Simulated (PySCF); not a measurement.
A GIAO shielding run with PySCF 2.14.0 with density-fitted response routines (density fitting, non-relativistic, gas phase) on `[GaH4-]`, [GaH$_{4}$]-:

```
$ OMP_NUM_THREADS=1 python probes_run.py task.json out

{"job": {"kind": "nmr", "xc": "KT3", "basis": "pcSseg-2", "pop": false}, "charge": -1, "multiplicity": 1}
Ga     0.014937    -0.021903    -0.012488
H      0.618271     1.159155    -0.951048
H     -1.079501     0.604561     1.012138
H      1.220165    -0.707699     0.834536
H     -0.699023    -1.144573    -0.945248
```

Hardware: 1 thread of an Intel Xeon, shared host.

Problem. How large is the calculation?

Solution. 36 electrons, 119 basis functions and 432 auxiliary functions.

Problem. How long does it take, and how much memory does it need?

Solution. 4.8 s of wall time, with 10 SCF cycles; peak memory 0.48 GiB. Times on a shared host scatter by some tens of per cent.

Problem. And these other runs on the same molecule and hardware: GIAO shielding at B97-2/pcSseg-2; GIAO shielding at PBE0/pcSseg-2; GIAO shielding at wB97X-D/pcSseg-2?

Solution. B97-2/pcSseg-2: 119 functions, 3.3 s; PBE0/pcSseg-2: 119 functions, 3 s; wB97X-D/pcSseg-2: 119 functions, 4.4 s.
